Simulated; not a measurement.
The numbers below are computed, except where a source is named.
Species: Cn. Configuration: [Hg] 5f14 6p5 6d10 7s2 7p1 (a chosen configuration; the ground configuration is not known). Level of theory: scalar-relativistic Kohn-Sham, LDA (Slater exchange, Perdew-Wang correlation), spin-unpolarised, spherical densities, finite nucleus; Fermi nuclear charge, rms radius 6.07 fm (estimated from 0.836 A^(1/3) + 0.57 fm) (a radial shooting solver on a logarithmic mesh with Libxc functionals).

Normalised radial functions P(r) = r R(r), r in bohr:

r	5d	7s	7p
0.000862	0.0001	0.0515	0.0012
0.001197	0.0001	0.0591	0.0019
0.001661	0.0003	0.0661	0.0032
0.002306	0.0007	0.0711	0.0051
0.003201	0.0017	0.0721	0.0083
0.004444	0.0039	0.0662	0.0131
0.006169	0.0089	0.0499	0.0202
0.008564	0.0200	0.0203	0.0299
0.01189	0.0438	-0.0221	0.0418
0.0165	0.0921	-0.0691	0.0530
0.02291	0.1821	-0.1000	0.0569
0.0318	0.3289	-0.0843	0.0432
0.04415	0.5184	-0.0034	0.0041
0.06129	0.6580	0.1060	-0.0502
0.08508	0.5511	0.1324	-0.0765
0.1181	0.0309	-0.0093	-0.0246
0.1639	-0.6863	-0.1812	0.0775
0.2276	-0.8563	-0.0871	0.0892
0.3159	0.0272	0.2091	-0.0538
0.4386	1.2270	0.1772	-0.1456
0.6088	1.4960	-0.2457	0.0123
0.8452	0.8642	-0.3518	0.2164
1.173	0.2600	0.1415	0.1482
1.629	0.0381	0.6650	-0.1610
2.261	0.0023	0.7411	-0.4467
3.139	0.0000	0.4763	-0.5439
4.357	0.0000	0.1914	-0.4583
6.048	0.0000	0.0454	-0.2845
8.396	0.0000	0.0055	-0.1238
11.66	0.0000	0.0003	-0.0340

5d: eigenvalue -278.91 eV, 2 radial nodes at r = 0.120, 0.314 bohr, <r> = 0.592 bohr, 90 % of the charge inside 0.852 bohr. 7s: eigenvalue -12.397 eV, 6 radial nodes at r = 0.0101, 0.0446, 0.116, 0.251, 0.509, 1.09 bohr, <r> = 2.34 bohr, 90 % of the charge inside 3.42 bohr. 7p: eigenvalue -2.395 eV, 5 radial nodes at r = 0.0453, 0.128, 0.285, 0.599, 1.39 bohr, <r> = 4.02 bohr, 90 % of the charge inside 6.23 bohr.

Cost: the calculation behind this needed 0.2 s (wall time) on one thread (processor not recorded).
